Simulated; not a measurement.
A set of 12 reactions (group exchange), with CCSD(T)/CBS values in kJ/mol:

| reaction | ΔE |
| --- | --- |
| `[CH3][GeH]([NH2])[CH]=O` + `N=C(CF)CF` → `[CH3][GeH]([F])[CH]=O` + `N=C(CN)CF` | -74.9 |
| `C/C=N\C[TeH]` + `NC[SiH2]F` → `NC([TeH])[SiH2]F` + `C/C=N/C` | -27.7 |
| `[AlH2][CH2]C[TeH]` + GeH₄ → `[AlH2][CH2][CH2][GeH3]` + H₂Te | -10.5 |
| `[SiH3][Se]BCl` + `C#CC=C` → `C#C[Se][SiH3]` + `C=CBCl` | 79.0 |
| `O[SiH2][SiH2]Cl` + `CCO` → `C[SiH](Cl)[SiH2]O` + CH₃OH | -37.2 |
| `[OH][GeH2][C]#C[SiH3]` + `CSS` → `C[S][GeH2][OH]` + `[SiH3]C#CS` | -18.4 |
| `O=C(O)C(F)(F)F` + CH₃SH → `O=C(O)CS` + `FC(F)F` | -34.3 |
| `CC(C)BN` + `C1=CC1` → `NBC1C=C1` + `CCC` | -15.9 |
| `C[CH2][InH][NH2]` + `[Cl][GeH]` → `C[CH2][Ge][Cl]` + `[NH2][InH2]` | -24.4 |
| `CS[SiH2][SeH]` + `C=C(F)BS` → `SB[SiH2][SeH]` + `C=C(F)SC` | 124.6 |
| `N=C=C[SiH2][GeH3]` + `NCF` → `NC[SiH2][GeH3]` + `N=C=CF` | 123.4 |
| `CN[SiH2]N` + `CCC(=N)N` → `N=C(N)[SiH2]N` + `CCNC` | 106.7 |

Gas-phase electronic energies from the program, PBE0-D4/def2-TZVP geometries. CBS: MP2 limit from def2 TZ/QZ plus the TZ coupled-cluster correction, frozen cores. This one scheme is used for every species. Double bonds are as drawn, so ΔE can hold a change between cis and trans. Functionals use def2-TZVPP. B3LYP here is the variant with VWN-RPA as its local correlation; programs differ in this. def2 core potentials past Kr. For Ge, In, Se, Te outer-core shells are correlated without core-valence functions, which leaves a few kJ/mol of doubt a bond. Scalar relativity is left out up to krypton. Each species was taken in one conformer, which may not be the lowest.

(1) Give the mean, mean absolute and largest difference (level minus CCSD(T)/CBS, kJ/mol) for: PBE0-D4, B3LYP-D4, ωB97X-V, ωB97M-V, r2SCAN, HF/def2-TZVPP, MP2/def2-TZVPP, SCS-MP2/def2-TZVPP, CCSD/def2-TZVPP, CCSD(T)/def2-TZVPP, HF/def2-QZVPP, MP2/def2-QZVPP, SCS-MP2/def2-QZVPP, CCSD/CBS(def2). (Best estimate.)

The largest T1 diagnostic in the set is 0.016, for `[NH2][InH2]` (customary mark 0.02).

CCSD(T)/CBS is a level of theory with its own doubt, and the functionals carry their triple-zeta basis error, so these figures describe this set and don't rank the functionals.

Answers

(1) The calculation gave: 
```
             level  mean  mean absolute  largest
           PBE0-D4  -2.3            3.6     -9.9
          B3LYP-D4  -1.6            2.3     -6.4
           ωB97X-V  -1.1            3.0     -5.7
           ωB97M-V  -0.9            2.2     -5.7
            r2SCAN  -1.1            4.9    -10.5
     HF/def2-TZVPP   2.7            6.4     13.8
    MP2/def2-TZVPP   0.2            2.8     11.3
SCS-MP2/def2-TZVPP   0.4            2.2     -6.9
   CCSD/def2-TZVPP   0.0            2.1     -5.9
CCSD(T)/def2-TZVPP  -0.5            1.5     -4.1
     HF/def2-QZVPP   2.8            6.3     13.1
    MP2/def2-QZVPP   0.5            3.2     11.2
SCS-MP2/def2-QZVPP   0.6            2.5      6.3
    CCSD/CBS(def2)   0.5            1.2      2.7
```

Wall-clock times of runs on species here (3 to 15 atoms): PBE0-D4/def2-TZVPP single point (48 runs), 0.25 to 21 s each on 2 to 4 threads; B97M-V/def2-TZVPP single point (32 runs), 0.8 to 13 s each on 2 to 4 threads; wB97M-V/def2-TZVPP single point (48 runs), 0.95 to 41 s each on 2 to 4 threads; MP2/def2-QZVPP single point (41 runs), 5.5 s to 1.7 min each on 2 to 4 threads, plus one NVIDIA H100 GPU for one of the runs; PBE0-D4/def2-TZVP relaxation (48 runs), 1.4 s to 5.6 min each on 2 to 4 threads, plus one NVIDIA H100 GPU for one of the runs; CCSD(T)/def2-TZVPP single point (48 runs), 0.75 s to 15 min each on 2 to 4 threads, plus one NVIDIA H100 GPU for one of the runs. They ran on various AMD EPYC, Arm Neoverse and Intel Xeon processors (where recorded). Some hosts and some GPUs were shared, so the times are rough. The program was a development build.
